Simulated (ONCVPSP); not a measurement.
**What one change does to a pseudopotential (plutonium, ONCV)**

plutonium (Pu), optimised norm-conserving Vanderbilt (ONCV), made with ONCVPSP 4.0.1 (LDA (Perdew-Zunger), scalar-relativistic). Core [Xe] 4f14 5d10 6s2, reference 5f6 6p6 7s2. Waves: 7s: rc 3.45 bohr, ncon 3, nbas 6, qcut 1.7 1/bohr, 2 projectors, debl 2.7 Ha; 6p: rc 1.95 bohr, ncon 3, nbas 6, qcut 3.6 1/bohr, 1 projector; d scattering state at 0.38 Ha: rc 3.55 bohr, ncon 3, nbas 6, qcut 3.1 1/bohr, 3 projectors, debl 3.3 Ha; 5f: rc 1.25 bohr, ncon 4, nbas 8, qcut 8.5 1/bohr, 2 projectors, debl 3.7 Ha. Local part: polynomial inside 1.00 bohr (lpopt 5, dvloc0 1 Ha). Core correction: Teter function, fcfact 4.5, rcfact 1.65.

In the d channel the program set the typed energies aside and used -0.055, 3.245, 6.545 Ha.

All-electron outer shells of the reference configuration (LDA (Perdew-Zunger), scalar-relativistic, ld1.x):

| shell | level (eV) | outermost node (bohr) | outermost maximum (bohr) |
| --- | --- | --- | --- |
| 6p | -22.54 | 0.85 | 1.56 |
| 7s | -4.04 | 1.69 | 3.43 |
| 5f | -2.13 | 0.42 | 0.99 |

Change: all radii but the core radius scaled by about 1.25 (s 4.30, p 2.42, d 4.42, f 1.56 bohr); local potential polynomial inside 1.24 bohr (lpopt 5, dvloc0 1 Ha).

Cutoffs: the cutoffs (Ha) at which the residual kinetic energy of the hardest occupied pseudo-wave falls to 1 and 0.1 mHa per electron; they do not see the model core or the augmentation charge, which bear on the density cutoff. Errors are all-electron minus pseudo energies relative to the spin-unpolarised reference configuration.

**Question.** Predict the effect on cutoff, ghosts and configuration errors.

**Answer.** The potential gets softer (156 Ha and 180 Ha → 40 Ha and 105 Ha); the bound ghosts move from d, f, p, s to p, s; of the 3 tests that both files solve, the error grows in 3 and shrinks in 0 by more than 15 % and 0.3 meV (median size 49.8 → 123.8 meV). A larger radius leaves more room for a smooth pseudo-wave, so fewer plane waves are needed. More of the atom is replaced by a form fitted at one configuration, so other configurations suffer.

```tsv
quantity	base	changed
cutoff, loose	156 Ha	40 Ha
cutoff, tight	180 Ha	105 Ha
loose cutoff by channel	s 1.9 Ha, p 24 Ha, f 156 Ha	s 1.3 Ha, p 5.0 Ha, f 40 Ha
bound ghosts	s, p, d, f	s, p
GHOST(+) flags under 300 eV	s at 90.0 eV	d at 182.3 eV
tests with a reliable result	3 of 4	3 of 4
error for 5f6 6p6 7s1, meV [ΔE 6.58 eV]	-9.6	-59
error for 5f6 6p6 7s0, meV [ΔE 18.56 eV]	-50	-124
error for 5f6 6p5 7s2, meV [ΔE 27.08 eV]	-73	-278
rms error of d²Exc/dni dnj with the model core, mHa	1.58	1.60
```

 A true bound ghost makes a file unfit for plane-wave use even where its test errors are small: the radial tests pick states by their node count and pass the ghost by.

Of two timed runs behind this, the shorter took 4.9 s of wall time and the longer 5.2 s, on one thread (processor not recorded).
